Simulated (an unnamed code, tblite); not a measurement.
Isomers of Ge₂C₃ (singlet), found by a short tight-binding search and relaxed with PBE-D4/def2-SVP in the unnamed code.

The xTB rows come from tblite. Correlated methods freeze 21 core orbitals; core or outer-core shells of Ge are correlated, in sets that lack core-valence functions.

Run but left out: HF/def2-TZVPP (A: restricted singlet, unstable towards broken spin symmetry).

A: At CCSD(T)/def2-TZVPP the restricted singlet (for correlated methods, its reference) is unstable: a solution with broken spin symmetry lies lower. B: The restricted singlet is unstable towards broken spin symmetry in Hartree–Fock (as tested in another run); at PBE-D4/def2-TZVP, BLYP-D4/def2-TZVP, r2SCAN-D4/def2-TZVP, r2SCANh-D4/def2-TZVP and others this wasn't settled. At CCSD(T)/def2-TZVPP T1 of the charge 0 singlet is large (up to 0.032), so the single-reference result is doubtful. At CCSD(T)/def2-TZVPP the restricted singlet (for correlated methods, its reference) is unstable: a solution with broken spin symmetry lies lower.

Other spin states were run for one of them alone.

A:

```xyz
5

Ge   -0.5428    2.2123   -2.0952
Ge    0.5205   -2.2024    2.1111
C     0.2388   -0.9290    0.8819
C     0.0084   -0.0040   -0.0063
C    -0.2248    0.9232   -0.8915
```

B:

```xyz
5

Ge    0.301    0.133   -1.621
Ge   -1.553   -0.161    0.548
C     0.084    1.017    0.210
C     0.246   -1.010    0.073
C     0.922    0.020    0.791
```

Problem. Estimate which lies lowest at each level, and how far above it the others are (kJ/mol).

Solution. 
```json
{"level": "GFN1-xTB", "A": "0.0", "B": "204.1"}
{"level": "GFN2-xTB", "A": "0.0", "B": "174.4"}
{"level": "PBE-D4/def2-TZVP", "A": "0.0", "B": "194.8"}
{"level": "BLYP-D4/def2-TZVP", "A": "0.0", "B": "249.2"}
{"level": "r2SCAN-D4/def2-TZVP", "A": "0.0", "B": "200.4"}
{"level": "r2SCANh-D4/def2-TZVP", "A": "0.0", "B": "198.3"}
{"level": "PBE0-D4/def2-TZVP", "A": "0.0", "B": "191.7"}
{"level": "MP2/def2-TZVPP", "A": "0.0", "B": "183.6"}
{"level": "CCSD/def2-TZVPP", "A": "0.0", "B": "175.1"}
{"level": "CCSD(T)/def2-TZVPP", "A": "0.0", "B": "165.6"}
```
Point groups (tolerance 0.1 Å): A D∞h, B C2v. Lower isomers may exist.

Timing (inputs of 5 atoms), wall time on Arm Neoverse V2: BLYP-D4/def2-TZVP single point in the unnamed code (2 runs), 1.6 to 1.8 s each on 4 threads; r2SCAN-D4/def2-TZVP single point in the unnamed code (2 runs), 2.9 to 3.4 s each on 4 threads; CCSD(T)/def2-TZVPP single point in the unnamed code (2 runs), 24 to 60 s each on 4 threads. The times give a sense of scale, and aren't a controlled comparison. The hosts were shared, and the unnamed code was a development build.
